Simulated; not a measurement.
The numbers below are computed, except where a source is named.
Valence configurations of Db II (all share [Rn]). Level of theory: scalar-relativistic Kohn-Sham, r2SCAN, spin-polarised, spherical densities, finite nucleus; open shells are filled with parallel spins first (spin-orbit coupling, left out, can overturn this in heavy ions); meta-GGA in the generalised Kohn-Sham scheme; Fermi nuclear charge, rms radius 5.96 fm (estimated from 0.836 A^(1/3) + 0.57 fm) (a radial shooting solver on a logarithmic mesh with Libxc functionals). Energies are relative to 5f14 6d2 7s2; eigenvalues in eV for spin up.

valence               E (eV)  moment (Bohr magnetons)    e(5f)    e(6d)   e(7p)    e(7s)
5f14 6d2 7s2           0.000                        2  -32.933  -11.309       -  -14.058
5f13.5 6d2 7s2 7p0.5  13.946                        3  -37.862  -13.342  -7.597  -15.441
5f14 6d2 7s1 7p1       5.096                        4  -34.720  -12.992  -8.107  -15.765
5f14 6d1 7s2 7p1       4.974                        2  -36.633  -13.510  -8.276  -15.846
5f14 6d4               3.699                        4  -29.581   -9.838       -        -
5f13 6d2 7s2 7p1      29.625                        4  -42.828  -15.371  -8.511  -16.782
5f14 6d2 7p2          12.622                        4  -36.550  -14.157  -8.954        -
5f14 6d2 7s1.5 7p0.5   2.866                        3  -33.893  -12.204  -7.441  -14.993
5f14 6d3 7s1           0.535                        4  -31.135  -10.767       -  -13.995
5f12.5 6d2.5 7s2 7p1  43.163                        5  -45.917  -16.264  -8.609  -17.198

NIST lists [Rn] 5f14 6d2 7s2 as the ground configuration; this level of theory agrees among the configurations tried. The energies are those of spherical high-spin densities, not of single terms.

Time and hardware: 10 timed runs behind this took 0.3 to 0.35 s of wall time each (median 0.34 s), on one thread (processor not recorded).
